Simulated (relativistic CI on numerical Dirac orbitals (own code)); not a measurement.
**Radial parameters of Pa³³⁺**

Calculated at this level of theory: Dirac-Coulomb-Breit CI, orbitals from a KLI potential per configuration, a model potential for QED, unscaled Slater integrals (own radial code, finite nucleus).

Slater integrals F^k, G^k are unscaled and averaged over j, outside the closed core [Ar] 3d10; ζ comes from projecting the Hamiltonian with its Breit term on Σ l·s of the shell.

- 4s2 4p6 4d10 4f12: F^2(4f,4f) = 308440, F^4(4f,4f) = 200500, F^6(4f,4f) = 146440, ζ(4f) = 25122 cm⁻¹; <r>(4f) = 0.3379, <r^2>(4f) = 0.1314 (bohr units).
- 4s2 4p6 4d10 4f11 5s: F^2(4f,4f) = 311000, F^4(4f,4f) = 202280, F^6(4f,4f) = 147770, ζ(4f) = 25580, G^3(4f,5s) = 44197 cm⁻¹; <r>(4f) = 0.3356, <r^2>(4f) = 0.1295, <r>(5s) = 0.6031, <r^2>(5s) = 0.4055 (bohr units).
- 4s2 4p6 4d9 4f13: ζ(4d) = 136790, F^2(4d,4f) = 284360, F^4(4d,4f) = 184810, G^1(4d,4f) = 303920, G^3(4d,4f) = 205070, G^5(4d,4f) = 149300, ζ(4f) = 24951 cm⁻¹; <r>(4d) = 0.351, <r^2>(4d) = 0.1412, <r>(4f) = 0.3383, <r^2>(4f) = 0.1317 (bohr units).

Averages of the first 10 configurations, taken without configuration mixing, which lowers the lowest level and can move excited configurations by several eV; other configurations of the list can lie among them:

| Configuration | Parity | States | Average energy above the lowest level (eV) |
| --- | --- | --- | --- |
| 4s2 4p6 4d10 4f12 | even | 91 | 12.7 |
| 4s2 4p6 4d10 4f11 5s | odd | 728 | 197.5 |
| 4s2 4p6 4d9 4f13 | odd | 140 | 373.2 |
| 4s2 4p6 4d10 4f10 5s2 | even | 1001 | 395.1 |
| 4s2 4p6 4d10 4f11 5p | even | 2184 | 315.3 |
| 4s2 4p6 4d8 4f14 | even | 45 | 736.6 |
| 4s2 4p6 4d10 4f10 5s 5p | odd | 12012 | 509.3 |
| 4s2 4p5 4d10 4f13 | even | 84 | 733.0 |
| 4s2 4p6 4d9 4f12 5s | even | 1820 | 555.6 |
| 4s2 4p6 4d10 4f11 5f | even | 5096 | 592.2 |

The calculation behind this took 3.2 s of wall time on one thread (processor not recorded).
